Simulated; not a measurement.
```yaml
crystal:
  periodic: [false, false, false]
  atoms:
    - {symbol: Sn, position_ang: [-1.010405, 1.956572, 1.110164]}
    - {symbol: Sn, position_ang: [-2.585674, -1.633006, -0.826000]}
    - {symbol: Sn, position_ang: [0.741636, -0.504473, -2.505095]}
    - {symbol: Sn, position_ang: [0.540744, -1.038557, 2.170355]}
    - {symbol: O, position_ang: [0.284911, 0.950370, 2.267574]}
    - {symbol: O, position_ang: [0.538208, 1.370652, -0.890818]}
    - {symbol: O, position_ang: [1.725270, 1.752465, -0.607258]}
    - {symbol: O, position_ang: [-1.034357, -1.267488, -2.082951]}
    - {symbol: O, position_ang: [-1.327988, -1.201779, 1.022981]}
    - {symbol: O, position_ang: [-1.980038, 0.056172, 0.576996]}
    - {symbol: O, position_ang: [2.523886, 0.209320, -0.060885]}
    - {symbol: O, position_ang: [1.583807, -0.650257, -0.175063]}
basis:
  gaussian: {orbitals: def2-TZVP, initial_orbitals: start.molden}
total_charge: 1
magnetization: {spin_polarized: true, initial_magnetization: 1}
hamiltonian: {xc: pbe0, dispersion: d4}
scf: {omitted_lower_state_checks: [starts]}
output: {orbitals: {seedname: orbitals}}
```

The file start.molden holds the orbitals of an earlier run on this structure, at another level or in another basis.

```sh
$ dft run in.yaml --threads 4 --pin off --events-out ev --progress --plain --max-ram 6963MiB
```

Problem. Does this run fit into the memory that it is given?

Solution. No. It has 448 basis functions, and the program plans for 9 GiB where 7 GiB are given.

Run time: the PBE0-D4/def2-TZVP single point behind this (12 atoms in its input) lasted 3.4 s of wall time on 4 threads of AMD EPYC 9R45. The host was shared, and the program was a development build.
